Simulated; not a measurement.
`FB[SeH]` + `C[NH][GeH3]` → `C[N]([GeH3])BF` + H₂Se  (ligand exchange at a B–Se bond)

Computed with an electronic-structure code on PBE0-D4/def2-TZVP structures; ΔE is electronic, products minus reactants. CCSD(T)/CBS adds triple-zeta CCSD(T) − MP2 to the extrapolated MP2 energy (def2 sets, frozen cores). DFT in def2-TZVPP. B3LYP here is the variant with VWN-RPA as its local correlation; programs differ in this. For Ge, Se outer-core shells are correlated without core-valence functions, which leaves a few kJ/mol of doubt a bond. Scalar relativity is left out up to krypton. Each species was taken in one conformer, which may not be the lowest.

**Question.** Is it downhill or uphill in electronic energy at CCSD(T)/CBS, and by how much? (Best estimate.)

**Answer.** The program gave: Downhill: ΔE = -0.77 eV.

**Question.** What do these levels give: PBE-D4, r2SCAN-D4, B97M-V, B3LYP-D4, r2SCANh-D4, revPBE, B3LYP, r2SCAN0, RPA@PBE/def2-TZVPP, HF/def2-TZVPP, HF/CBS(def2), MP2/CBS(def2)? (Estimate.)

**Answer.** Computed: PBE-D4 -0.70, r2SCAN-D4 -0.74, B97M-V -0.76, B3LYP-D4 -0.80, r2SCANh-D4 -0.75, revPBE -0.61, B3LYP -0.75, r2SCAN0 -0.75, RPA@PBE/def2-TZVPP -0.78, HF/def2-TZVPP -0.79, HF/CBS(def2) -0.80, MP2/CBS(def2) -0.75 eV.

**Question.** What do rigid-rotor, harmonic-oscillator terms from PBE0-D4/def2-TZVP frequencies (298.15 K, 1 bar) make of the CCSD(T)/CBS value? (Best estimate.)

**Answer.** Computed: ΔZPE = -0.09 eV, ΔH = -0.83 eV, ΔS = -11 J/(mol·K), ΔG = -0.80 eV.

Largest T1 diagnostic among the species: 0.012.

At CCSD(T), def2-SVP lies −0.14 eV from the extrapolated value and def2-TZVPP −0.03 eV. From PBE to PBE0 (25 % exact exchange), in def2-TZVPP and without D4, ΔE moves by −0.04 eV. The D4 term adds −0.05 eV with B3LYP and −0.03 eV with PBE0; it sums over pairs of atoms, weighted by their polarisabilities, and B3LYP, whose exchange is more repulsive, gets the larger term.

Wall times of runs on species here (3 to 12 atoms): PBE-D4/def2-TZVPP single point (4 runs), 0.8 to 3.6 s each; r2SCAN-D4/def2-TZVPP single point (4 runs), 1.3 to 7 s each; r2SCANh-D4/def2-TZVPP single point (4 runs), 1.2 to 7.5 s each; CCSD(T)/def2-SVP single point (4 runs), 0.51 to 10 s each; PBE0-D4/def2-TZVP relaxation (4 runs), 3.7 to 42 s each; PBE0-D4/def2-TZVP vibrational analysis (4 runs), 4.5 s to 2.8 min each. They ran on 2 to 4 threads of AMD EPYC 7R13 or Intel Xeon Platinum 8488C (where recorded). Some hosts were shared, so the times are rough. The program was a development build.
